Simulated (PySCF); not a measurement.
Calibrating a computed gas-phase acidity (ΔG)

Energies: ωB97X-D3(BJ)/ma-def2-TZVP (PySCF, density fitting, integration grid level 2) on PBE0-D3(BJ)/ma-def2-SVP structures. Thermal corrections: GFN2-xTB frequencies, unscaled, ideal gas at 298.15 K and 1 bar, quasi-RRHO entropy. These were taken at the GFN2-xTB minima.

| molecule | computed / kJ/mol | measured / kJ/mol |
| --- | --- | --- |
| 2-fluorophenol, `Oc1ccccc1F` (C6H5FO) | 1416 | 1419 |
| `CC(C)(O)C(F)(F)F` (C4H7F3O) | 1492 | 1479 |
| 2,4-difluoroaniline, `Nc1ccc(F)cc1F` (C6H5F2N) | 1499 | 1480 |
| allyltrimethylsilane, `C=CC[Si](C)(C)C` (C6H14Si) | 1559 | 1565 |
| 1,2,3-trifluorobenzene, `Fc1cccc(F)c1F` (C6H3F3) | 1559 | ? |
| 3-fluorotoluene, `Cc1cccc(F)c1` (C7H7F) | 1564 | 1541 |
| 4-fluorotoluene, `Cc1ccc(F)cc1` (C7H7F) | 1592 | 1558 |

Question: Fit a straight line to the complete rows and predict the measured value of 1,2,3-trifluorobenzene, `Fc1cccc(F)c1F` (C6H3F3).

Answer: measured = 188.7 + 0.8671·computed (6 points, rms 12 kJ/mol, correlation 0.974). At 1559 this gives 1541 kJ/mol; the measured value is 1537 kJ/mol, so the fit is off by 4.

Measured values: NIST Chemistry WebBook, evaluated or the median of agreeing entries.

4-fluorotoluene: the gap is larger than usual, and may come from another state, site, conformer or species, from the functional or basis, or from an outlying measurement.

(1,2,3-trifluorobenzene) Run with `OMP_NUM_THREADS=1 python redox_run.py task.json out` on 1 thread of Arm Neoverse V1, a shared host. Structures, frequencies and single points: 6.7 min of wall time.
